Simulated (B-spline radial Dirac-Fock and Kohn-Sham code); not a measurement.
**Dipole and non-dipole photoemission parameters of Bk³⁺ 4d3/2**

System: the Bk³⁺ ion, configuration [Rn] 5f8; threshold 981.8 eV (orbital energy of the model). Model: Dirac-Hartree-Slater photoionisation with a Latter tail; cross sections with all multipoles, angular parameters from the dipole term and its interference with E2. Program: a radial atomic solver.

For linearly polarised light dσ/dΩ = σ/(4π) [1 + β P₂(cos θ) + (δ + γ cos²θ) sin θ cos φ], with θ from the polarisation vector and φ the angle between the beam and the projection of the electron momentum on the plane normal to the polarisation.

```csv
hν (eV),σ (kb),β,γ,δ
1130,200,-0.307,-0.100,0.172
1253.6,189,-0.091,-0.023,0.216
1450,168,0.244,0.155,0.138
1620,150,0.460,0.195,0.084
1980,115,0.762,0.126,0.027
2420,83.7,0.979,0.013,0.010
2620,?,?,?,?
2800,64.6,1.098,-0.047,0.011
4390,25.6,1.329,0.010,0.040
4600,23.0,1.344,0.038,0.044
5350,16.1,1.382,0.153,0.057
6000,12.1,1.402,0.265,0.066
9251.7,3.87,1.423,0.851,0.106
12000,1.84,1.398,1.292,0.134
```

**Question.** Give the values at 2620 eV.

**Answer.** σ = 72.9 kb, β = 1.047, γ = -0.023, δ = 0.009.

Values without a named source are computed, but for edge energies of neutral atoms, which are taken from tables.
